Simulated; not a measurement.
Ideal-gas functions of `OC1(F)[SiH2]S1` at 600 K and 1 bar, from a frequency run at PBE0-D4/def2-TZVP.

Molar mass 110.18 g/mol, point group C1 (symmetry number 1), electronic degeneracy 1, moments of inertia 121.157, 177.954, 202.821 u Å². Harmonic wavenumbers (cm⁻¹, unscaled): 206, 281, 334, 365, 423, 541, 546, 584, 628, 692, 716, 944, 1085, 1191, 1374, 2251, 2272, 3778.

Use S(trans) = R[1.5 ln M + 2.5 ln T − 1.1517]; rotational temperatures θ = 24.2544 K / I; S(rot) = R[ln(√π/σ · √(T³/θAθBθC)) + 1.5]; for each mode x = 1.438777 ν̃/T, S = R[x/(eˣ − 1) − ln(1 − e⁻ˣ)] and H = RT x/(eˣ − 1); 1 cm⁻¹ = 0.0119627 kJ/mol; R = 8.31446 J/(mol·K).

By hand: the entropy, in J/(mol·K).

Translation 182.0. Rotation: θ = 0.2002, 0.1363, 0.1196 K, giving 120.8. Vibration, mode by mode: 14.26, 11.75, 10.38, 9.68, 8.54, 6.71, 6.64, 6.16, 5.65, 5.00, 4.77, 3.10, 2.37, 1.94, 1.37, 0.24, 0.23, 0.01, in all 98.8. Electronic 0.0. Sum 401.6 J/(mol·K).

By hand: H − E and G − E in kJ/mol, counted from the electronic energy.

Zero-point energy ½ × 18211 × 0.0119627 = 108.9; thermal vibration 33.8; translation, rotation and pV give 4 RT = 20.0. H − E = 162.7 kJ/mol, and G − E = 162.7 − 600 × 401.6/1000 = -78.3 kJ/mol.

Vibration gives 25 % of the entropy. The sum counts one conformer and one mirror image; others add a mixing term.

Wall-clock times of runs on this molecule (8 atoms): PBE0-D4/def2-TZVP relaxation, 48 s; PBE0-D4/def2-TZVP vibrational analysis, 3 min. They ran on 2 threads of Arm Neoverse V1. The hosts were shared, and the program was a development build.
